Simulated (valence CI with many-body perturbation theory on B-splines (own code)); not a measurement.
# A CI+MBPT run for Fm⁸⁶⁺

Calculated by valence CI with perturbative core correlation (CI+MBPT): four valence electrons over a frozen Dirac-Fock core [Ne], a basis of 11 s, 11 p, 10 d, 8 f, 5 g, 2 h functions for each j, with the one-electron correlation potential Σ1 (screened to all orders), the two-electron term Σ2, the three-electron term Σ3, Breit, model QED; selected single and double excitations, second order for the rest, scaled by the run's own slope (own B-spline code, finite nucleus).

Command, and the settings that its task file holds:

```sh
python run_cv.py task.json out
```

```
atom Fm  Z=100  mass_number=257  rms_radius_fm=5.8852
core [Ne]
valence 3s2 3p2
avg = 1
basis = M
breit = 1
cap = 32000
capref = 2000
cscale = 1
de = 0.0
dress = 0
eps = 2e-08
extrap = 1
h = 0.27
hh = 1
l2 = 3
lcore = 6
maxit = 60
n2 = 5
natural = 1
nlev = 150
nno = [5, 5, 5, 4, 2, 1]
nroot = 36
nsp = [6, 6, 5, 4, 3, 1]
pt2 = 1
qed = 1
rpa = 1
s1 = 1
s2 = 1
s3 = 1
screen = 1
tol = 2e-05
whole = 1
```

Roughly how long does this run take on one core of Arm Neoverse V2, and how much memory?

110 s on 1 thread of Arm Neoverse V2 (shared host), peak memory 0.9 GiB.

Log. The first blocks belong to the next ion, which gives the ionisation energy. Fields: 2J, parity (1 odd), roots, reference size, generating configurations, candidates as configurations/state functions, variational space P, stored matrix elements, Davidson steps; e2 is the range of second-order energies in hartree. The first line gives the box (bohr), its intervals, the orbitals and the steps of their self-consistent field. Window is the range of levels sought, series limit the energy at which the first omitted orbital would enter, core excitation an estimate of the first excitation out of the core, left out the lowest levels not solved, and shifts from estimates the range by which levels moved from their first estimate, all in cm⁻¹.

```
rmax 2.2 intervals 55 orbitals 83 references ['3s2 3p2', '3s2 3p 3d', '3s 3p3', '3s2 3d2', '3s 3p2 3d'] scf 2 t 0.8
2J=1 par=1 roots 2 ref 37 generators 2 cand 3184/4631 P 2085/3130 nnz 1.9e+06 it 5
2J=1 par=1 roots 2 ref 37 generators 4 cand 2411/3543 P 2513/3808 nnz 2.7e+06 it 4
   second order: generators 7 cand 3333/5121 e2 -0.00001 -0.00000
reference levels 1206, estimated 465, window 46604066 1/cm; series limit 97374574, core excitation 121875440
2J=0 par=0 roots 13 ref 63 generators 15 cand 16698/29539 P 4168/6400 nnz 2.8e+06 it 5
2J=0 par=0 roots 13 ref 63 generators 22 cand 14261/25702 P 13289/22268 nnz 2.8e+07 it 5
   second order: generators 25 cand 14792/32527 e2 -0.00003 -0.00000
2J=2 par=0 roots 19 ref 129 generators 13 cand 20556/84051 P 1997/6395 nnz 4.4e+06 it 5
2J=2 par=0 roots 19 ref 129 generators 18 cand 19657/81073 P 8472/31999 nnz 6.9e+07 it 7
   second order: generators 22 cand 19114/92201 e2 -0.00080 -0.00024
2J=4 par=0 roots 28 ref 167 generators 21 cand 21974/119958 P 1977/6799 nnz 5.1e+06 it 7
2J=4 par=0 roots 28 ref 167 generators 27 cand 21348/118016 P 7626/31998 nnz 6.6e+07 it 8
   second order: generators 31 cand 24842/165495 e2 -0.00279 -0.00084
2J=4 par=1 roots 25 ref 161 generators 18 cand 22045/120209 P 1713/6399 nnz 4.7e+06 it 5
2J=4 par=1 roots 25 ref 161 generators 21 cand 21480/118100 P 7292/31996 nnz 7e+07 it 8
   second order: generators 27 cand 20500/126235 e2 -0.00508 -0.00081
2J=2 par=1 roots 24 ref 133 generators 17 cand 20558/84267 P 2168/6400 nnz 4.1e+06 it 5
2J=2 par=1 roots 24 ref 133 generators 24 cand 19615/81426 P 8988/31996 nnz 6.4e+07 it 7
   second order: generators 28 cand 20367/103905 e2 -0.00204 -0.00050
2J=6 par=1 roots 20 ref 134 generators 14 cand 22351/133331 P 1795/6398 nnz 4.5e+06 it 5
2J=6 par=1 roots 20 ref 134 generators 17 cand 21488/130427 P 7089/32000 nnz 7e+07 it 8
   second order: generators 26 cand 25356/181542 e2 -0.00320 -0.00130
2J=6 par=0 roots 17 ref 124 generators 10 cand 20793/121995 P 1592/6399 nnz 5e+06 it 5
2J=6 par=0 roots 17 ref 124 generators 15 cand 21614/130150 P 6445/32000 nnz 7.4e+07 it 7
   second order: generators 20 cand 25925/190039 e2 -0.00175 -0.00096
2J=0 par=1 roots 10 ref 50 generators 11 cand 16643/29184 P 3997/6400 nnz 3.1e+06 it 5
2J=0 par=1 roots 10 ref 50 generators 14 cand 14270/25333 P 13359/23775 nnz 3.4e+07 it 7
   second order: generators 17 cand 4908/7958 e2 -0.00003 -0.00000
2J=8 par=0 roots 13 ref 79 generators 11 cand 21355/124837 P 2076/6400 nnz 4.4e+06 it 5
...
2J=10 par=0 roots 3 ref 28 generators 7 cand 16172/95541 P 6467/31996 nnz 8.5e+07 it 5
   second order: generators 9 cand 11677/69937 e2 -0.00051 -0.00015
2J=10 par=1 roots 4 ref 36 generators 5 cand 16137/95482 P 2048/6398 nnz 4.3e+06 it 5
2J=10 par=1 roots 4 ref 36 generators 7 cand 16107/95664 P 6753/32000 nnz 8e+07 it 7
   second order: generators 10 cand 11402/70062 e2 -0.00055 -0.00025
2J=12 par=1 roots 1 ref 11 generators 2 cand 8474/51111 P 2051/6393 nnz 5.2e+06 it 4
2J=12 par=1 roots 1 ref 11 generators 2 cand 7348/47227 P 4319/19365 nnz 4.5e+07 it 4
   second order: generators 3 cand 11285/71635 e2 -0.00010 -0.00010
left out: unestimated 67563067, estimated 49022412, shifts from estimates -26 to 155
operators 0.8
```

The Davidson iterations converged.

No measured spectrum was set against this ion. As an estimate, large intervals hold to a few tenths of a per cent, small ones and those within an open d or f shell to about a per cent. Among the levels kept, up to 610 cm⁻¹ of a level comes from second order outside the variational space, and about a tenth of that is noise between levels of different J, which matters for small intervals.

```
Valence energy                            : -2149.035 hartree
Ionisation energy                         : 14186 eV (NIST: 14180 ± 240 eV (theoretical))
Reference configurations for the orbitals : 3s2 3p2, 3s2 3p 3d, 3s 3p3, 3s2 3d2, 3s 3p2 3d
Radial orbitals                           : 83
Box radius                                : 2.166 bohr
Largest variational space                 : 32000
Lowest levels                             : (3s^2 3p1/2^2) J=0 0.0, (3s^2 3p1/2 3p3/2) J=1 1591.7, (3s^2 3p1/2 3p3/2) J=2 1603.9, (3s 3p1/2^2 3p3/2) J=2 1875.2, (3s 3p1/2^2 3p3/2) J=1 1907.0, (3s^2 3p1/2 3d3/2) J=2 1914.5, (3s^2 3p1/2 3d3/2) J=1 1992.4, (3s 3p1/2^2 3d3/2) J=1 2205.3, (3s 3p1/2^2 3d3/2) J=2 2217.0, (3s^2 3p1/2 3d5/2) J=2 2269.6, (3s^2 3p1/2 3d5/2) J=3 2273.4, (3s 3p1/2^2 3d5/2) J=3 2553.8, (3s 3p1/2^2 3d5/2) J=2 2575.6, (3s^2 3p3/2^2) J=2 3208.5 eV
```

Levels are named by their leading jj configuration (3d3/2^4 stands for four electrons in 3d with j = 3/2), which in mixed levels can hold well under half, so a name can repeat and another be missing.
